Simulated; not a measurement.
Species: Zn IV. Configuration: [Ne] 3s2 3p5 3d9 4f1 (not the ground configuration). Method: Dirac Kohn-Sham, exchange-only PBE, spin-unpolarised, spherical densities, point nucleus; open shells are shared between the two j in proportion to 2j + 1; computed with a radial shooting solver on a logarithmic mesh with Libxc functionals.

Unscreened Slater integrals over Kohn-Sham orbitals (hartree). Large and small components are both included.

F0(4f7/2,4f7/2): 0.20647
F2(4f7/2,4f7/2): 0.11229
F4(4f7/2,4f7/2): 0.074160
F6(4f7/2,4f7/2): 0.054577
F0(4f7/2,4f5/2): 0.20648
F2(4f7/2,4f5/2): 0.11230
F4(4f7/2,4f5/2): 0.074161
G2(4f7/2,4f5/2): 0.11229
G4(4f7/2,4f5/2): 0.074157
G6(4f7/2,4f5/2): 0.054574
F0(4f7/2,3d5/2): 0.26161
F2(4f7/2,3d5/2): 0.021003
F4(4f7/2,3d5/2): 0.0056569
G1(4f7/2,3d5/2): 0.0057110
G3(4f7/2,3d5/2): 0.0032317
G5(4f7/2,3d5/2): 0.0022033
F0(4f7/2,3d3/2): 0.26161
F2(4f7/2,3d3/2): 0.020813
G3(4f7/2,3d3/2): 0.0031722
G5(4f7/2,3d3/2): 0.0021626
F0(4f5/2,4f5/2): 0.20648
F2(4f5/2,4f5/2): 0.11230
F4(4f5/2,4f5/2): 0.074162
F0(4f5/2,3d5/2): 0.26163
F2(4f5/2,3d5/2): 0.021009
F4(4f5/2,3d5/2): 0.0056598
G1(4f5/2,3d5/2): 0.0057120
G3(4f5/2,3d5/2): 0.0032322
G5(4f5/2,3d5/2): 0.0022036
F0(4f5/2,3d3/2): 0.26163
F2(4f5/2,3d3/2): 0.020819
G1(4f5/2,3d3/2): 0.0056112
G3(4f5/2,3d3/2): 0.0031745
F0(3d5/2,3d5/2): 1.1868
F2(3d5/2,3d5/2): 0.55824
F4(3d5/2,3d5/2): 0.34911
F0(3d5/2,3d3/2): 1.1898
F2(3d5/2,3d3/2): 0.55958
G2(3d5/2,3d3/2): 0.55887
G4(3d5/2,3d3/2): 0.34951
F0(3d3/2,3d3/2): 1.1929
F2(3d3/2,3d3/2): 0.56094

Timing: the run behind this took 0.15 s of wall time on one thread of Arm Neoverse N1. The host was shared with other jobs.
